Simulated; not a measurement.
Program: an electronic-structure code.

The input (input.yaml):

```yaml
crystal:
  periodic: [false, false, false]
  atoms:
    - { symbol: Si, position_ang: [0.118706, -0.117153, 0.052736] }
    - { symbol: F, position_ang: [-0.099985, 0.085144, 1.674308] }
    - { symbol: "N", position_ang: [1.805985, 0.127826, -0.44956] }
    - { symbol: H, position_ang: [2.1704, -0.74755, -0.928507] }
    - { symbol: H, position_ang: [1.855162, 0.874755, -1.203031] }
    - { symbol: O, position_ang: [-0.83682, 1.080315, -0.751197] }
    - { symbol: H, position_ang: [-1.634885, 1.231901, -0.1001] }
    - { symbol: O, position_ang: [-0.193064, -1.787609, -0.330397] }
    - { symbol: C, position_ang: [-1.506073, -2.233606, 0.195407] }
    - { symbol: H, position_ang: [-1.637574, -2.053846, 1.296271] }
    - { symbol: H, position_ang: [-2.380759, -1.761694, -0.329139] }
    - { symbol: H, position_ang: [-1.573794, -3.335085, 0.025308] }
basis:
  gaussian: { orbitals: STO-3G }
hamiltonian:
  xc: blyp
md:
  timestep: 0.5
  n_steps: 25
  ensemble: nvt_langevin
  temperature: 1000.0
  initial_velocities: maxwell_boltzmann
  seed: 584227
  friction: 0.01
  temperature_schedule: [{ n_steps: 500, end_temperature: 100.0 }]
```

Launched with:

```bash
$ dft run input.yaml --threads 1 --pin off --max-ram 2048MiB --backend cpu --events-out ev --progress --plain --runs-dir out
```

What happens when this is run?

The program refused the input.

```
Error: invalid value for `md.temperature_schedule`: takes 500 steps (the sum of its n_steps), more than the run's md.n_steps: 25 — raise that, or shorten the schedule
```

The BLYP/STO-3G dynamics run behind this (12 atoms in its input) lasted 0.02 s of wall time on one thread of Arm Neoverse V2. The host was shared, so the time is rough. The program was a development build.
